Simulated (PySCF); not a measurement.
# CH7B3: core ionisation energies

Compound: CH₇B₃.
Geometry (PBE0-D3(BJ)/def2-SVP, Å), atoms numbered from 1 in this order:
```xyz
11
CH7B3 angstrom
B     -0.836   -1.032   -0.283
C      0.169    0.096   -0.616
B      1.274   -0.258    0.409
B     -0.507    1.260    0.148
H     -1.234   -1.252    0.834
H     -1.231   -1.720   -1.196
H      0.454    0.252   -1.658
H      1.045   -0.483    1.571
H      2.415   -0.306    0.012
H     -0.821    1.187    1.309
H     -0.723    2.283   -0.460
```

Method used: delta-SCF UKS SCAN, pcX-2 on the ionised atom, pcseg-1 elsewhere, spin-free X2C (PySCF 2.14.0). These are vertical core ionisation energies against the vacuum level, from separate self-consistent calculations with and without the core hole.

Task: Give the core binding energies atom by atom.

Result: 
```json
{"atom(s)": "B1/B3/B4", "environment": "three-coordinate boron", "level": "B 1s", "binding energy (eV)": "196.17", "count": "3"}
{"atom(s)": "C2", "environment": "sp3 carbon bound to boron", "level": "C 1s", "binding energy (eV)": "290.29", "count": "1"}
```

Task: Which effective nuclear charge Zeff reproduces each element's mean 1s value in the hydrogen-like formula E = 13.606 eV × Zeff²?

Result: B (Z = 5): mean 196.2 eV, Zeff = 3.80, Z − Zeff = 1.20; C (Z = 6): mean 290.3 eV, Zeff = 4.62, Z − Zeff = 1.38. Means run over the listed sites, weighted by atom count.

The first atom of each set that the bonding makes equivalent was ionised and stands for the set. Spin contamination (⟨S²⟩ against 0.75 for a pure doublet) is marked for B 1s of B1/B3/B4 (0.85), which makes this value less certain. One conformer (not necessarily the lowest) at the PBE0-D3(BJ)/def2-SVP geometry, without solvent, vibrations or thermal averaging.

Timing: the PySCF run behind this (11 atoms in its input) took 9 s on one thread of Arm Neoverse V2, with a peak memory of 0.43 GiB. The host was shared with other jobs, which can slow a run.
